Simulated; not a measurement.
Reactions of `C[CH2][MgH]`.

Calculated with an electronic-structure code (gas phase, PBE0-D4/def2-TZVP geometries, no zero-point term in ΔE). CCSD(T)/CBS is the MP2 limit (def2-TZVPP, def2-QZVPP) plus CCSD(T) − MP2 in def2-TZVPP, frozen cores. This one scheme is used for every species. DFT in def2-TZVPP. For Br, Ge, Mg outer-core shells are correlated without core-valence functions, which leaves a few kJ/mol of doubt a bond. Scalar relativity is left out up to krypton. Each species was taken in one conformer, which may not be the lowest.

| reaction | CCSD/CBS(def2) (kJ/mol) | PBE0-D4 (kJ/mol) | PBE-D4 (kJ/mol) | CCSD(T)/CBS(def2) (kJ/mol) |
| --- | --- | --- | --- | --- |
| `C[CH2][MgH]` + `FCOC(F)(F)F` → `C[CH2][Mg][F]` + `FCOC(F)F` | -229 | -207 | -211 | -228 |
| `C[CH2][MgH]` + `[NH2][GeH2][SiH2]Cl` → `C[CH2][Mg][NH2]` + `Cl[SiH2][GeH3]` | -74 | -63 | -65 | -74 |
| `C[CH2][MgH]` + H₂S → `[MgH][SH]` + `CC` | -172 | -173 | -166 | -170 |
| `C[CH2][MgH]` + `FC1C=C1Br` → `C[CH2][Mg][Br]` + `FC1C=C1` | -286 | -267 | -252 | -280 |
| `C[CH2][MgH]` + `O[SiH](F)F` → `[F][MgH]` + `CC[SiH](O)F` | -58 | -60 | -62 | -57 |
| `C[CH2][MgH]` + `CCCC(=O)OC` → `C[CH2][Mg][O]C` + `CCCC=O` | -89 | -64 | -64 | -86 |
| `C[CH2][MgH]` + CH₃OH → `C[O][MgH]` + `CC` | -163 | -153 | -149 | -160 |
| `C[CH2][MgH]` + `C=C([SiH3])S` → `C=C([SiH3])SC` + `[CH3][MgH]` | -20 | -23 | -23 | -22 |
| `C[CH2][MgH]` + HCl → `[MgH][Cl]` + `CC` | -245 | -241 | -231 | -241 |
| `C[CH2][MgH]` + `BN([SiH3])CC` → `C[CH2][Mg][CH2]C` + `BN[SiH3]` | -37 | -27 | -29 | -36 |

Largest T1 diagnostic: 0.013, for `CCCC(=O)OC`.

Wall times of runs on species here (2 to 17 atoms): PBE-D4/def2-TZVPP single point (29 runs), 0.2 to 6 s each on 2 to 4 threads, plus one NVIDIA H100 GPU for 2 of the runs; PBE0-D4/def2-TZVP vibrational analysis (24 runs), 1.5 s to 7.2 min each on 2 to 4 threads, plus one NVIDIA H100 GPU for one of the runs. They ran on various AMD EPYC, Arm Neoverse and Intel Xeon processors (where recorded). Some hosts and some GPUs were shared, so the times are rough. The program was a development build.
